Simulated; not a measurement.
Geometry optimisation, RKS B3LYP/6-31G.

Input:

```yaml
crystal:
  periodic: [false, false, false]
  atoms:
    - { symbol: C, position_ang: [-1.8493, 1.1995, 1.0171] }
    - { symbol: S, position_ang: [-0.1938, 1.7939, 0.7993] }
    - { symbol: Si, position_ang: [0.928, -0.0104, 1.0472] }
    - { symbol: Si, position_ang: [0.8103, -1.36, -0.8383] }
    - { symbol: "N", position_ang: [0.9362, -0.5515, -2.3309] }
    - { symbol: H, position_ang: [-2.5662, 2.121, 0.9121] }
    - { symbol: H, position_ang: [-2.1404, 0.5192, 0.2386] }
    - { symbol: H, position_ang: [-2.0063, 0.8154, 1.9862] }
    - { symbol: H, position_ang: [0.4791, -0.6851, 2.3276] }
    - { symbol: H, position_ang: [2.3864, 0.3849, 1.2543] }
    - { symbol: H, position_ang: [1.7252, -2.4632, -0.7951] }
    - { symbol: H, position_ang: [-0.6148, -1.9252, -0.8499] }
    - { symbol: H, position_ang: [0.2468, 0.2747, -2.3762] }
    - { symbol: H, position_ang: [1.8458, -0.1424, -2.3632] }
basis:
  gaussian: { orbitals: "6-31G" }
hamiltonian:
  xc: b3lyp
relax:
  f_tol: 0.015
  max_steps: 40
```

Launched with:

```bash
$ dft run input.yaml --threads 1 --pin off --max-ram 2048MiB --backend cpu --events-out ev --progress --plain --runs-dir out
```

Q: Where does it end, and by what steps?

A: It did not converge within its limit. Limits of this set-up: no polarisation functions. After 39 steps the energy has fallen by 1.115 eV; H14 moved furthest, 1.68 Å.

```csv
step,energy less start (eV),largest force component (eV/Å),accepted
0,0.0000,3.378,yes
2,-0.9642,0.981,yes
4,-0.9771,0.634,no
6,-1.0574,0.069,yes
8,-1.0571,0.614,no
10,-1.0660,0.259,yes
12,-1.0685,0.362,yes
14,-1.0856,0.120,yes
16,-1.0902,0.249,yes
18,-1.0956,0.066,yes
20,-1.0977,0.104,yes
22,-1.0985,0.187,yes
24,-1.0997,0.144,no
26,-1.1035,0.034,yes
28,-1.1051,0.063,yes
30,-1.1066,0.045,yes
32,-1.1076,0.073,yes
34,-1.1087,0.212,yes
36,-1.1109,0.123,yes
38,-1.1144,0.131,yes
39,-1.1153,0.122,yes
```

```xyz
14
Properties=species:S:1:pos:R:3
C -1.793 1.277 0.667
S -0.005 1.864 0.966
Si 1.049 -0.115 1.287
Si 0.896 -1.425 -0.698
N 0.478 -0.262 -1.967
H -2.387 2.183 0.555
H -1.842 0.682 -0.248
H -2.151 0.704 1.525
H 0.448 -0.806 2.482
H 2.456 0.288 1.622
H 2.206 -2.148 -0.917
H -0.157 -2.495 -0.540
H 0.484 0.732 -1.772
H 0.305 -0.507 -2.932
```

The run took 2.2 min on 1 thread of INTEL(R) XEON(R) PLATINUM 8581C CPU @ 2.30GHz (Emerald Rapids) (shared host), peak memory 0.21 GiB.
